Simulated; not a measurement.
Species: neutral tellurium. Configuration: [Kr] 4d10 5s2 5p4 (the NIST ground configuration). Calculated with a radial shooting solver on a logarithmic mesh with Libxc functionals: Dirac Kohn-Sham, PBE, spin-unpolarised, spherical densities, finite nucleus; open shells fill j = l - 1/2 first; Fermi nuclear charge, rms radius 4.7423 fm.

Radial electron density D(r) = 4 pi r^2 rho(r):

```
   r/bohr * D(r) (the largest magnitude, 84.6, reaches the edge; | marks zero)
 0.003088 |       *
 0.004151 |           *
 0.005537 |                 *
 0.007384 |                        *
 0.009928 |                                *
  0.01324 |                                       *
  0.01766 |                                           *
  0.02356 |                                          *
  0.03167 |                                       *
  0.04224 |                                      *
  0.05634 |                                             *
  0.07574 |                                                      *
    0.101 |                                                     *
   0.1347 |                                          *
   0.1812 |                                        *
   0.2416 |                                              *
   0.3223 |                                     *
   0.4333 |                  *
   0.5779 |              *
   0.7708 |                *
    1.036 |          *
    1.382 |    *
    1.843 |  *
    2.478 | *
    3.306 |*
    4.409 *
    5.928 *
    7.906 *
```

D(r) has 4 maxima, at r = 0.0196, 0.0861, 0.249, 0.723 bohr, and minima at 0.0384, 0.163, 0.529 bohr, inside which lie 2.03, 11.17, 28.99 electrons.

Time and hardware: the calculation behind this took 0.1 s on one thread (processor not recorded).
